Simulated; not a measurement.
Reactions of `O=C([SiH3])[SeH]`.

Calculated with an electronic-structure code (gas phase, PBE0-D4/def2-TZVP geometries, no zero-point term in ΔE). CCSD(T)/CBS is the MP2 limit (def2-TZVPP, def2-QZVPP) plus CCSD(T) − MP2 in def2-TZVPP, frozen cores. This one scheme is used for every species. Functionals use def2-TZVPP. Elements past krypton have def2 core potentials. For Ga, Se, Sn outer-core shells are correlated without core-valence functions, which leaves a few kJ/mol of doubt a bond. Scalar relativity is left out up to krypton. One conformer a species, not always the lowest.

| reaction | ωB97X-V (kJ/mol) | CCSD(T)/CBS(def2) (kJ/mol) |
| --- | --- | --- |
| `O=C([SiH3])[SeH]` + `[NH2][AlH][NH2]` → `[NH2][AlH][SeH]` + `NC(=O)[SiH3]` | -77 | -65 |
| `O=C([SiH3])[SeH]` + `SC1=NC1` → `[SeH]C1=NC1` + `O=C([SiH3])S` | -4 | -1 |
| `O=C([SiH3])[SeH]` + `B[SiH2]CS` → `B[SiH2]C[SiH3]` + `O=C(S)[SeH]` | -55 | -52 |
| `O=C([SiH3])[SeH]` + `OB(F)F` → `FB(F)O[SiH3]` + `O=C[SeH]` | -97 | -93 |
| `O=C([SiH3])[SeH]` + `OCO` → `O=C([SiH3])OCO` + H₂Se | -51 | -36 |
| `O=C([SiH3])[SeH]` + `N=[C](O)[GaH2]` → `O/[C]([GaH2])=N/[SiH3]` + `O=C[SeH]` | -71 | -70 |
| `O=C([SiH3])[SeH]` + `C#[C][SnH3]` → `[SeH][SnH3]` + `C#CC(=O)[SiH3]` | -46 | -44 |
| `O=C([SiH3])[SeH]` + `NC1NCO1` → `N[SiH2]C(=O)[SeH]` + `C1NCO1` | -74 | -79 |
| `O=C([SiH3])[SeH]` + `[OH][Al]([OH])[OH]` → `[OH][Al]([OH])[O][SiH3]` + `O=C[SeH]` | -118 | -114 |
| `O=C([SiH3])[SeH]` + `O[SiH3]` → `O=C([SeH])O[SiH3]` + SiH₄ | -32 | -15 |

Largest T1 diagnostic: 0.017, for `O=C([SiH3])S`.

Wall-clock times of runs on species here (3 to 13 atoms): PBE0-D4/def2-TZVPP single point (29 runs), 0.45 to 6 s each; PBE0-D4/def2-TZVP vibrational analysis (21 runs), 4.5 s to 3.8 min each. They ran on 2 to 4 threads of various AMD EPYC, Arm Neoverse and Intel Xeon processors (where recorded). Some hosts were shared, and the program was a development build.
